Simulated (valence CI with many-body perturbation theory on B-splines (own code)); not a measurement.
# Ac LXXXIII: electric-dipole lines

Calculated by configuration interaction combined with many-body perturbation theory (CI+MBPT): five valence electrons over a frozen Dirac-Fock core [He], radial functions for each j: 9 s, 9 p, 8 d, 6 f, 3 g, 1 h, with the one-electron correlation potential Σ1, the two-electron term Σ2, the three-electron term Σ3, Breit, model QED; selected CI, second order for the rest (own B-spline code, finite nucleus).

No measured spectrum was set against this ion. As an estimate, large intervals hold to a few tenths of a per cent, small ones and those within an open d or f shell to about a per cent. Among the levels kept, up to 1200 cm⁻¹ of a level comes from second order outside the variational space, and about a tenth of that is noise between levels of different J, which matters for small intervals.

Lines 201 to 250 of 255 in falling wavelength, among levels below 18016 eV, chosen from the strongest by gf and those to the six lowest levels. Wavelengths and rates use the calculated energies. Electric multipoles are in the length gauge, E1 and E2 with the static RPA response of the core. Weak lines are less certain than strong ones. Lines between different terms over intervals too small for the method are left out, as are lines whose strength nearly cancels. The highest levels of a list are the least certain.

Levels are named by their leading jj configuration (3d3/2^4 stands for four electrons in 3d with j = 3/2), which in mixed levels can hold well under half, so a name can repeat and another be missing. Letters in brackets count levels of one name in rising energy.

| λ vac (Å) | Upper | Lower | A (s⁻¹) | log gf | Branch % |
| --- | --- | --- | --- | --- | --- |
| 0.8752 | (2s^2 2p1/2 2p3/2 3d5/2) J=1/2 | (2s^2 2p1/2 2p3/2^2) J=1/2 | 3.24e+15 | -0.13 | 91.6 |
| 0.8750 | (2s^2 2p1/2 2p3/2 3d5/2) J=7/2 [a] | (2s^2 2p1/2 2p3/2^2) J=5/2 | 4.37e+13 | -1.40 | 96.3 |
| 0.8749 | (2s 2p1/2^2 2p3/2 3d5/2) J=5/2 | (2s 2p1/2^2 2p3/2^2) J=5/2 | 2.39e+15 | 0.22 | 85.4 |
| 0.8746 | (2s 2p1/2^2 2p3/2 3d5/2) J=7/2 | (2s 2p1/2^2 2p3/2^2) J=5/2 | 4.30e+15 | 0.60 | 99.5 |
| 0.8745 | (2s 2p1/2^2 2p3/2 3p3/2) J=3/2 [a] | (2s^2 2p1/2 2p3/2^2) J=1/2 | 2.11e+14 | -1.02 | 24.7 |
| 0.8742 | (2s^2 2p1/2^2 3d5/2) J=5/2 | (2s^2 2p1/2^2 2p3/2) J=3/2 | 3.17e+15 | 0.34 | 100.0 |
| 0.8738 | (2s 2p1/2^2 2p3/2 3d5/2) J=3/2 | (2s 2p1/2^2 2p3/2^2) J=5/2 | 4.13e+14 | -0.72 | 14.6 |
| 0.8735 | (2s^2 2p1/2 2p3/2 3d5/2) J=3/2 [a] | (2s^2 2p1/2 2p3/2^2) J=5/2 | 1.54e+14 | -1.15 | 6.6 |
| 0.8733 | (2s^2 2p1/2 2p3/2 3d5/2) J=5/2 [a] | (2s^2 2p1/2 2p3/2^2) J=5/2 | 1.06e+15 | -0.14 | 36.2 |
| 0.8728 | (2s 2p1/2^2 2p3/2 3p3/2) J=1/2 [a] | (2s^2 2p1/2 2p3/2^2) J=1/2 | 2.16e+12 | -3.31 | 0.2 |
| 0.8723 | (2s^2 2p1/2 2p3/2 3d5/2) J=5/2 [b] | (2s^2 2p1/2 2p3/2^2) J=5/2 | 1.43e+15 | -0.01 | 31.4 |
| 0.8722 | (2s^2 2p1/2 2p3/2 3d5/2) J=3/2 [a] | (2s^2 2p1/2 2p3/2^2) J=3/2 | 2.08e+15 | -0.02 | 89.2 |
| 0.8720 | (2s^2 2p1/2 2p3/2 3d5/2) J=5/2 [a] | (2s^2 2p1/2 2p3/2^2) J=3/2 | 1.86e+15 | 0.10 | 63.5 |
| 0.8718 | (2s^2 2p1/2 2p3/2 3d5/2) J=7/2 [b] | (2s^2 2p1/2 2p3/2^2) J=5/2 | 4.77e+15 | 0.64 | 100.0 |
| 0.8711 | (2s^2 2p1/2 2p3/2 3d5/2) J=3/2 [b] | (2s^2 2p1/2 2p3/2^2) J=5/2 | 3.15e+14 | -0.84 | 9.7 |
| 0.8710 | (2s^2 2p1/2 2p3/2 3d5/2) J=5/2 [b] | (2s^2 2p1/2 2p3/2^2) J=3/2 | 3.09e+15 | 0.32 | 68.1 |
| 0.8708 | (2s 2p1/2^2 2p3/2 3p3/2) J=7/2 | (2s^2 2p1/2 2p3/2^2) J=5/2 | 3.72e+14 | -0.47 | 97.0 |
| 0.8700 | (2s 2p1/2^2 2p3/2 3p3/2) J=3/2 [a] | (2s^2 2p1/2 2p3/2^2) J=5/2 | 4.33e+13 | -1.71 | 5.1 |
| 0.8698 | (2s^2 2p1/2 2p3/2 3d5/2) J=3/2 [b] | (2s^2 2p1/2 2p3/2^2) J=3/2 | 4.13e+11 | -3.73 | 0.0 |
| 0.8694 | (2s^2 2p1/2 2p3/2 3d5/2) J=1/2 | (2s^2 2p1/2 2p3/2^2) J=3/2 | 2.97e+14 | -1.17 | 8.4 |
| 0.8687 | (2s 2p1/2^2 2p3/2 3p3/2) J=3/2 [a] | (2s^2 2p1/2 2p3/2^2) J=3/2 | 4.60e+13 | -1.68 | 5.4 |
| 0.8686 | (2s 2p1/2^2 2p3/2 3p3/2) J=5/2 [a] | (2s^2 2p1/2 2p3/2^2) J=5/2 | 3.09e+13 | -1.68 | 4.6 |
| 0.8673 | (2s 2p1/2^2 2p3/2 3p3/2) J=5/2 [a] | (2s^2 2p1/2 2p3/2^2) J=3/2 | 1.10e+14 | -1.13 | 16.6 |
| 0.8670 | (2s 2p1/2^2 2p3/2 3p3/2) J=1/2 [a] | (2s^2 2p1/2 2p3/2^2) J=3/2 | 4.08e+11 | -4.04 | 0.0 |
| 0.8664 | (2s 2p1/2^2 2p3/2 3p3/2) J=3/2 [b] | (2s^2 2p1/2 2p3/2^2) J=1/2 | 3.33e+12 | -2.82 | 0.7 |
| 0.8661 | (2s 2p1/2^2 2p3/2 3p3/2) J=1/2 [b] | (2s^2 2p1/2 2p3/2^2) J=1/2 | 3.28e+13 | -2.13 | 23.3 |
| 0.8634 | (2s 2p1/2^2 2p3/2 3p3/2) J=5/2 [b] | (2s^2 2p1/2 2p3/2^2) J=5/2 | 5.68e+12 | -2.42 | 1.0 |
| 0.8621 | (2s 2p1/2^2 2p3/2 3p3/2) J=5/2 [b] | (2s^2 2p1/2 2p3/2^2) J=3/2 | 2.11e+13 | -1.85 | 3.8 |
| 0.8620 | (2s 2p1/2^2 2p3/2 3p3/2) J=3/2 [b] | (2s^2 2p1/2 2p3/2^2) J=5/2 | 2.22e+12 | -3.01 | 0.5 |
| 0.8607 | (2s 2p1/2^2 2p3/2 3p3/2) J=3/2 [b] | (2s^2 2p1/2 2p3/2^2) J=3/2 | 7.75e+12 | -2.46 | 1.6 |
| 0.8604 | (2s 2p1/2^2 2p3/2 3p3/2) J=1/2 [b] | (2s^2 2p1/2 2p3/2^2) J=3/2 | 3.77e+12 | -3.08 | 2.7 |
| 0.7725 | (2s^2 2p1/2 2p3/2 3s) J=3/2 [a] | (2s^2 2p1/2^2 2p3/2) J=3/2 | 5.56e+13 | -1.70 | 15.2 |
| 0.7719 | (2s^2 2p1/2 2p3/2 3s) J=1/2 | (2s^2 2p1/2^2 2p3/2) J=3/2 | 1.06e+14 | -1.72 | 13.0 |
| 0.7716 | (2s^2 2p1/2 2p3/2 3s) J=5/2 | (2s^2 2p1/2^2 2p3/2) J=3/2 | 1.07e+14 | -1.24 | 26.0 |
| 0.7712 | (2s^2 2p1/2 2p3/2 3s) J=3/2 [b] | (2s^2 2p1/2^2 2p3/2) J=3/2 | 6.32e+13 | -1.65 | 8.2 |
| 0.7458 | (2s 2p1/2^2 2p3/2 3p1/2) J=5/2 | (2s^2 2p1/2^2 2p3/2) J=3/2 | 1.15e+15 | -0.24 | 99.3 |
| 0.7458 | (2s 2p1/2^2 2p3/2 3p1/2) J=3/2 [a] | (2s^2 2p1/2^2 2p3/2) J=3/2 | 4.47e+14 | -0.83 | 98.6 |
| 0.7408 | (2s 2p1/2^2 2p3/2 3p1/2) J=1/2 | (2s^2 2p1/2^2 2p3/2) J=3/2 | 1.16e+15 | -0.72 | 92.7 |
| 0.7407 | (2s 2p1/2^2 2p3/2 3p1/2) J=3/2 [b] | (2s^2 2p1/2^2 2p3/2) J=3/2 | 7.31e+14 | -0.62 | 88.7 |
| 0.7161 | (2s^2 2p1/2 2p3/2 3d3/2) J=5/2 [a] | (2s^2 2p1/2^2 2p3/2) J=3/2 | 1.04e+14 | -1.32 | 25.3 |
| 0.7161 | (2s^2 2p1/2 2p3/2 3d3/2) J=3/2 [a] | (2s^2 2p1/2^2 2p3/2) J=3/2 | 6.06e+14 | -0.73 | 51.1 |
| 0.7157 | (2s^2 2p1/2 2p3/2 3d3/2) J=1/2 [a] | (2s^2 2p1/2^2 2p3/2) J=3/2 | 1.51e+14 | -1.64 | 22.4 |
| 0.7147 | (2s^2 2p1/2 2p3/2 3d3/2) J=5/2 [b] | (2s^2 2p1/2^2 2p3/2) J=3/2 | 4.15e+15 | 0.28 | 95.9 |
| 0.7145 | (2s^2 2p1/2 2p3/2 3d3/2) J=3/2 [b] | (2s^2 2p1/2^2 2p3/2) J=3/2 | 3.70e+15 | 0.05 | 84.1 |
| 0.7139 | (2s^2 2p1/2 2p3/2 3d3/2) J=1/2 [b] | (2s^2 2p1/2^2 2p3/2) J=3/2 | 4.19e+15 | -0.19 | 91.0 |
| 0.7059 | (2s^2 2p1/2 2p3/2 3d5/2) J=3/2 [a] | (2s^2 2p1/2^2 2p3/2) J=3/2 | 1.62e+11 | -4.32 | 0.0 |
| 0.7058 | (2s^2 2p1/2 2p3/2 3d5/2) J=5/2 [a] | (2s^2 2p1/2^2 2p3/2) J=3/2 | 6.73e+12 | -2.52 | 0.2 |
| 0.7051 | (2s^2 2p1/2 2p3/2 3d5/2) J=5/2 [b] | (2s^2 2p1/2^2 2p3/2) J=3/2 | 2.03e+13 | -2.04 | 0.4 |
| 0.7043 | (2s^2 2p1/2 2p3/2 3d5/2) J=3/2 [b] | (2s^2 2p1/2^2 2p3/2) J=3/2 | 4.13e+13 | -1.91 | 1.3 |
| 0.7036 | (2s 2p1/2^2 2p3/2 3p3/2) J=3/2 [a] | (2s^2 2p1/2^2 2p3/2) J=3/2 | 5.41e+14 | -0.79 | 63.3 |

(1) How does gf follow from A for the line at 0.8742 Å?

Answers

(1) gf = 1.4992 × (2J+1)_upper × A / σ², with σ = 114386714 cm⁻¹ and 2J+1 = 6: gf = 2.18.

The run behind this took 91 s on one thread of AMD EPYC 9R45 (Zen 5). The host was shared, so the time is rough.
